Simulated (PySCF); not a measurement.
Intended: BBr2, charge +1, singlet, at a GFN2-xTB geometry (a state made from the parent by changing its charge), HF/6-31G, IEF-PCM(water) (PySCF).

Here is a job for PySCF.
```python
from pyscf import gto, scf, solvent

mol = gto.M(
    atom='''
Br   -0.000000   -0.000000   -1.740854
B     0.000000    0.000000    0.000000
Br    0.000000    0.000000    1.740854
''',
    basis='6-31g',
    charge=1,
    spin=0,
    verbose=4,
)

mf = scf.RHF(mol)
mf.PCM()
mf.kernel()
```

It wrote (shortened):

```
PySCF version 2.14.0

[INPUT] verbose = 4
[INPUT] num. atoms = 3
[INPUT] num. electrons = 74
[INPUT] charge = 1
[INPUT] spin (= nelec alpha-beta = 2S) = 0
[INPUT] symmetry False subgroup None
[INPUT] Mole.unit = angstrom
[INPUT] Symbol           X                Y                Z      unit          X                Y                Z       unit  Magmom
[INPUT]  1 Br     0.000000000000   0.000000000000  -1.740854000000 AA    0.000000000000   0.000000000000  -3.289737282854 Bohr   0.0
[INPUT]  2 B      0.000000000000   0.000000000000   0.000000000000 AA    0.000000000000   0.000000000000   0.000000000000 Bohr   0.0
[INPUT]  3 Br     0.000000000000   0.000000000000   1.740854000000 AA    0.000000000000   0.000000000000   3.289737282854 Bohr   0.0

nuclear repulsion = 292.576554674028
number of shells = 27
number of NR pGTOs = 202
number of NR cGTOs = 63
basis = 6-31g
ecp = {}

******** <class 'pyscf.scf.hf.RHF'> ********
method = RHF
initial guess = minao
damping factor = 0
level_shift factor = 0
DIIS = <class 'pyscf.scf.diis.CDIIS'>
diis_start_cycle = 1
diis_space = 8
diis_damp = 0
SCF conv_tol = 1e-09
SCF conv_tol_grad = None
SCF max_cycles = 50
direct_scf = True
direct_scf_tol = 1e-13
Set gradient conv threshold to 3.16228e-05
Initial guess from minao.
init E= -5167.35945393841
  HOMO = -0.416416274661882  LUMO = 0.0498317736672952  gap/eV = 12.68726
cycle= 1 E= -5168.36520766566  delta_E= -1.01  |g|= 0.538  |ddm|= 1.97
  HOMO = -0.704493493202989  LUMO = -0.286546242276632  gap/eV = 11.37292
cycle= 2 E= -5168.45045483484  delta_E= -0.0852  |g|= 0.324  |ddm|= 1.38
  HOMO = -0.686828808609043  LUMO = -0.184726198447294  gap/eV = 13.66291
cycle= 3 E= -5168.48212918148  delta_E= -0.0317  |g|= 0.0407  |ddm|= 0.395
  HOMO = -0.67230005290612  LUMO = -0.171760917076149  gap/eV = 13.62036
cycle= 4 E= -5168.48260030213  delta_E= -0.000471  |g|= 0.012  |ddm|= 0.121
  HOMO = -0.673313559177704  LUMO = -0.173315390481577  gap/eV = 13.60564
cycle= 5 E= -5168.48263029023  delta_E= -3e-05  |g|= 0.00213  |ddm|= 0.0231
  HOMO = -0.673904775498988  LUMO = -0.173609570929812  gap/eV = 13.61373
cycle= 6 E= -5168.4826331905  delta_E= -2.9e-06  |g|= 0.000345  |ddm|= 0.00794
  HOMO = -0.673927853953805  LUMO = -0.173699691791525  gap/eV = 13.61190
cycle= 7 E= -5168.4826332405  delta_E= -5e-08  |g|= 5.75e-05  |ddm|= 0.000679
  HOMO = -0.673932605440101  LUMO = -0.173694785184161  gap/eV = 13.61216
cycle= 8 E= -5168.48263324348  delta_E= -2.98e-09  |g|= 1.26e-05  |ddm|= 0.00019
  HOMO = -0.673933257411494  LUMO = -0.173697277441146  gap/eV = 13.61211
cycle= 9 E= -5168.48263324362  delta_E= -1.45e-10  |g|= 8.46e-07  |ddm|= 7.12e-05
  HOMO = -0.673933291890256  LUMO = -0.173696992642188  gap/eV = 13.61212
Extra cycle  E= -5168.48263324362  delta_E= 7.28e-12  |g|= 2.44e-07  |ddm|= 3.14e-06
converged SCF energy = -5168.48263324362
```

Q: What went wrong, and how is it mended?

A: mf.PCM() returns a new object, which wasn't kept. The run ends without an error, but with the wrong result: -5168.48263 Eh against -5168.57773 Eh for the correct input (59.68 kcal/mol). Mend: mf = mf.PCM().
```diff
 mf = scf.RHF(mol)
-mf.PCM()
+mf = mf.PCM()
+mf.with_solvent.method = 'IEF-PCM'
+mf.with_solvent.eps = 78.3553
 mf.kernel()
```
